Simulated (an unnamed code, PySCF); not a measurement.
In(OH)(OMe)(NH2) (CH6InNO2), SMILES C[O][In]([NH2])[OH]. Atoms are numbered in the order given.

```xyz
11

In    -0.0256     0.1428     0.2872
O     -1.5089    -1.1070     0.8187
H     -1.9614    -0.8035     1.6183
O      0.7946    -0.2305    -1.5029
C      0.4419    -1.3348    -2.2971
H     -0.6505    -1.4422    -2.4484
H      0.8998    -1.2130    -3.2965
H      0.8093    -2.2968    -1.8859
N      0.5305     1.8475     1.2737
H      1.4531     2.1751     0.9846
H      0.5415     1.7510     2.2895
```

Geometry optimised at B3LYP-D3(BJ)/def2-SVP. The structure was generated by enumeration; whether it is a known compound was not checked. The def2 effective core potentials stand for the cores of In; spin–orbit coupling is left out. The values are those of a single conformer.

Two levels are set side by side: PBE-D3(BJ)/def2-SVP (unnamed code) and B3LYP-D3(BJ)/def2-SVP (unnamed code). Each level has its own optimised geometry; the coordinates shown are those of the second. Frequencies come from the Hessian of PySCF at each geometry. Differences are taken from unrounded values.

| quantity | B3LYP-D3(BJ) |
|---|---|
| mean bond length (Å) | 1.380 |
| bond In1–O2 (Å) | 2.011 |
| bond In1–O4 (Å) | 2.004 |
| bond In1–N9 (Å) | 2.047 |
| bond O4–C5 (Å) | 1.405 |
| bond O2–H3 (Å) | 0.968 |
| bond C5–H6 (Å) | 1.108 |
| bond C5–H7 (Å) | 1.106 |
| bond C5–H8 (Å) | 1.109 |
| bond N9–H10 (Å) | 1.021 |
| bond N9–H11 (Å) | 1.020 |
| highest harmonic wavenumber (cm⁻¹) | 3821 |
| mean harmonic wavenumber (cm⁻¹) | 1271 |
| zero-point energy (kcal/mol) | 49.05 |

What does PBE-D3(BJ) give, and how far is it from B3LYP-D3(BJ)? (The exact figures need the calculation; the answer reports its results.)


| quantity | PBE-D3(BJ) | PBE-D3(BJ) minus B3LYP-D3(BJ) |
|---|---|---|
| mean bond length (Å) | 1.392 | 0.012 |
| bond In1–O2 (Å) | 2.029 | 0.018 |
| bond In1–O4 (Å) | 2.024 | 0.020 |
| bond In1–N9 (Å) | 2.068 | 0.021 |
| bond O4–C5 (Å) | 1.411 | 0.006 |
| bond O2–H3 (Å) | 0.977 | 0.010 |
| bond C5–H6 (Å) | 1.116 | 0.008 |
| bond C5–H7 (Å) | 1.115 | 0.009 |
| bond C5–H8 (Å) | 1.118 | 0.009 |
| bond N9–H10 (Å) | 1.031 | 0.010 |
| bond N9–H11 (Å) | 1.030 | 0.010 |
| highest harmonic wavenumber (cm⁻¹) | 3703 | -118 |
| mean harmonic wavenumber (cm⁻¹) | 1237 | -34 |
| zero-point energy (kcal/mol) | 47.76 | -1.30 |

Exact exchange shortens and stiffens bonds; PBE has none. Differences between two approximate levels are no errors against the true value.
